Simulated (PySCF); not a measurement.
C3H10BeSi (SMILES C[CH](C)[Be][SiH3]), singlet, at a GFN2-xTB geometry (such geometries of metal compounds can be far from the true shape), with bond 8-3 at 1.4 times its length.

PySCF was given this input:
```python
from pyscf import gto, scf, mcscf
import numpy

mol = gto.Mole()
mol.atom = '''
    Be   -0.06960444    0.15480777    0.45744303
    C    -0.99678458   -0.83942930   -0.63679167
    C    -0.23296978   -2.12419108   -1.01344210
    C    -1.27460506   -0.05191600   -1.93321915
    H    -1.98357063   -1.18492196   -0.29695682
    H    -0.78434206   -2.69423634   -1.76442496
    H     0.74782253   -1.89546645   -1.42881938
    H    -0.03166225   -3.02143893    0.20213544
    H    -1.89377783    0.82240057   -1.73863531
    H    -1.79720801   -0.67815248   -2.65956423
    H    -0.34955517    0.28770142   -2.39793016
    Si    1.19374388    1.43534242    1.70343587
    H     1.26859834    1.11316185    3.13879427
    H     0.84800209    2.86674877    1.75577645
    H     2.62536953    1.50704019    1.35977601
'''
mol.basis = 'sto-3g'
mol.verbose = 3
mol.build()

mf = scf.RHF(mol)
mf.kernel()
mc = mcscf.CASSCF(mf, 5, 6)
mc.fix_spin_(ss=0.0)
mc.kernel()
occ = numpy.linalg.eigvalsh(mc.fcisolver.make_rdm1(mc.ci, mc.ncas, mc.nelecas))[::-1]
ss = mc.fcisolver.spin_square(mc.ci, mc.ncas, mc.nelecas)[0]
print('natural occupations', occ.round(4), ' <S^2>', round(ss, 4))
```

Estimate the SCF-reference Mulliken (on the basis functions themselves) charges in atom order that PySCF with CASSCF(6,5)/STO-3G returns for this input.

Be1 0.09, C2 -0.14, C3 -0.10, C4 -0.18, H5 0.04, H6 0.05, H7 0.04, H8 -0.03, H9 0.05, H10 0.05, H11 0.05, Si12 0.56, H13 -0.16, H14 -0.16, H15 -0.16

What is the computed number of basis functions (CASSCF(6,5)/STO-3G)?

39

What SCF-reference dipole moment does CASSCF(6,5)/STO-3G give?

0.85 D

Estimate the nuclear repulsion energy that CASSCF(6,5)/STO-3G returns for this input.

175.3504 Eh

What is the computed SCF-reference HOMO-LUMO gap (CASSCF(6,5)/STO-3G)?

14.50 eV
